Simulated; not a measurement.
Kinetic energies: the exact non-interacting value of the Kohn-Sham orbitals and orbital-free approximations, as 100 (|E| - |E exact|)/|E exact|, negative where the magnitude is too small. Species: Mo+ [Kr] 4d5; Zn+ [Ar] 3d10 4s1; S+ [Ne] 3s2 3p3; In+ [Kr] 4d10 5s2. Method: non-relativistic Kohn-Sham, exchange-only PBE, spin-polarised, spherical densities, point nucleus; computed with a radial shooting solver on a logarithmic mesh with Libxc functionals. Every spin shell is full or empty, so the densities are truly spherical. Functionals are evaluated on that one density, not self-consistently.

| functional | Mo+ | Zn+ | S+ | In+ |
|---|---|---|---|---|
| exact (hartree) | 3974.80 | 1777.46 | 397.029 | 5739.32 |
| Thomas-Fermi | -5.57 | -6.36 | -7.27 | -5.32 |
| TF + vW | +38.47 | +43.01 | +53.55 | +36.52 |
| TF + vW/5 | +3.23 | +3.51 | +4.90 | +3.05 |
| LC94 | +0.07 | -0.11 | +0.19 | +0.08 |
| revAPBEK | +0.34 | +0.22 | +0.67 | +0.31 |
| Thakkar | -0.50 | -0.56 | -0.03 | -0.56 |
| LKT | +20.54 | +23.35 | +30.68 | +19.34 |
| PG1 | +16.19 | +18.49 | +24.85 | +15.20 |

Run times: 4 timed runs behind this took 0.13 to 0.23 s of wall time each, on one thread (processor not recorded).
